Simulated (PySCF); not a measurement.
Lowest singlet excitation (eV) of eight silicon and germanium compounds: TDA-PBE beside TDA-B3LYP, computed with PySCF for isolated molecules in the bases named; differences from unrounded values. The eight are the first of their class met in an unordered collection, after screening for sound electronic states; none was chosen by its value. Each molecule has one DFT geometry for both levels.

```csv
molecule,basis,TDA-B3LYP,TDA-PBE,difference
"C₂H₁₀N₂Si₂, SMILES N[Si@@H]1C[SiH2]CN1",def2-SVPD,5.70,5.15,-0.55
"CH7ClOSi3, SMILES O[C@H]1[SiH2][Si@@H](Cl)[SiH2]1",def2-SVPD,4.78,4.44,-0.34
"C3H5FOSi, SMILES C#C[Si@H](O)CF",def2-SVPD,5.69,5.34,-0.35
"C₄H₇ClSi, SMILES CC([SiH2]Cl)=C=C",def2-SVPD,5.37,5.15,-0.22
"Se(SH)(OSiH3) (H4OSSeSi), SMILES [SiH3]O[Se]S",def2-SVPD,3.92,3.73,-0.19
"C₄H₁₂OSi, SMILES CC[Si@H](C)OC",def2-SVPD,6.79,6.06,-0.74
"C₂H₅F₂NSi, SMILES F[SiH](F)/C=N/C",def2-SVPD,4.35,4.15,-0.19
"Ge(H)(F)2(OMe) (CH4F2GeO), SMILES C[O][GeH]([F])[F]",def2-SVPD,6.85,6.06,-0.79
```

TDA-PBE lies below TDA-B3LYP in 8 and above it in 0 of the eight; the mean signed difference is -0.42 and the largest -0.79 eV.
